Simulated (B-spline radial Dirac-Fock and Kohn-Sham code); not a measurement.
**Diagram lines of Mt⁹⁵⁺**

System: Mt⁹⁵⁺ in the configuration [Ne] 3s2 3p2 (predicted ground configuration).

Input of the calculation (task.json; shells as n, l, electrons):

```json
{"items": [{
  "Z": 109,
  "q": 95,
  "cfg": [[1, 0, 2], [2, 0, 2], [2, 1, 6], [3, 0, 2], [3, 1, 2]],
  "A": 277,
  "rrms": 6.0196,
  "do": ["binding"]
}]}
```

Command: `python xray_run.py task.json out`

Model: Dirac-Fock (average of configuration) total-energy differences with a finite nucleus, the Breit interaction including its frequency dependence, and self-energy and vacuum-polarisation corrections. Program: a radial finite-basis atomic code. A line energy is the difference of two single-hole energies; the list is a selection of electric-dipole transitions between resolved j subshells. Electron correlation is not included.

```csv
line,energy (eV),wavelength (Å)
K-L3,152397.3,0.081356
K-L2,143013.8,0.086694
L2-M1,26634.7,0.46550
L3-M1,17251.2,0.71870
```
